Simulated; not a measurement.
Reaction (hydrogenolysis of a C–B bond): `BC1[SiH2][SiH2]1` + H₂ → `C1[SiH2][SiH2]1` + BH₃

Program: an electronic-structure code. Geometries: PBE0-D4/def2-TZVP. ΔE: electronic, gas phase. CCSD(T)/CBS is the MP2 limit (def2-TZVPP, def2-QZVPP) plus CCSD(T) − MP2 in def2-TZVPP, frozen cores. This one scheme is used for every species.

`BC1[SiH2][SiH2]1`:

```xyz
11

B     0.766   -0.785    1.158
C     0.175   -0.754   -0.231
Si    0.440    0.730   -1.352
Si   -1.180    0.617    0.185
H     0.674   -1.761    1.847
H     1.298    0.195    1.608
H    -0.254   -1.667   -0.640
H     0.064    0.534   -2.769
H     1.684    1.506   -1.159
H    -1.123    1.210    1.539
H    -2.543    0.173   -0.187
```

H₂:

```xyz
2

H    -0.369   -0.042    0.036
H     0.369    0.042   -0.036
```

`C1[SiH2][SiH2]1`:

Z-matrix (Å, degrees):
```
C
Si 1 1.897
Si 1 1.897 2 72.6
H 1 1.088 2 117.1 3 112.0
H 1 1.088 2 117.1 3 -112.1
H 2 1.482 1 116.2 3 -111.6
H 2 1.482 1 116.2 3 111.6
H 3 1.482 1 116.2 2 111.6
H 3 1.482 1 116.2 2 -111.6
```

BH₃:

Z-matrix (Å, degrees):
```
B
H 1 1.193
H 1 1.193 2 120.0
H 1 1.193 2 120.0 3 180.0
```

| species | HF/def2-SVP energy (Eh) |
| --- | --- |
| `BC1[SiH2][SiH2]1` | -644.20262 |
| H₂ | -1.12893 |
| `C1[SiH2][SiH2]1` | -618.96043 |
| BH₃ | -26.37044 |

(1) Work out ΔE.

Largest T1 diagnostic among the species: 0.014.

Answers

(1) ΔE = (-618.96043) + (-26.37044) − (-644.20262) − (-1.12893) = 0.00068 Eh = +1.8 kJ/mol. CCSD(T)/CBS gives +47.1 kJ/mol.

In def2-TZVPP, CCSD(T) changes the Hartree–Fock value by +41.2 kJ/mol (the triples alone add +8.3 kJ/mol) and MP2 changes it by +49.5 kJ/mol. From BLYP to BHLYP (50 % exact exchange), in def2-TZVPP and without D4, ΔE moves by −10.1 kJ/mol. Leaving LDA and LC-ωPBE aside and taking each functional with its dispersion term where it has one, the values, not all of them listed here, spread over 26.1 kJ/mol, from BHLYP-D4 to revPBE-D4. LDA lies +17.9 kJ/mol from PBE without D4.

Wall-clock times of runs on species here (2 to 11 atoms): CCSD(T)/def2-SVP single point (4 runs), 0.1 to 3.7 s each; BHLYP-D4/def2-TZVPP single point (4 runs), 0.1 to 4.6 s each; PBE0-D4/def2-TZVPP single point (4 runs), 0.05 to 4.5 s each; LC-wPBE/def2-TZVPP single point (2 runs), 2.6 to 4 s each; CCSD(T)/def2-TZVPP single point (4 runs), 0.1 s to 7.1 min each; PBE0-D4/def2-TZVP vibrational analysis (4 runs), 0.15 s to 3.1 min each. They ran on 2 threads of AMD EPYC 7B13 or Arm Neoverse V2 (where recorded). Some hosts were shared with other jobs. The program was a development build.
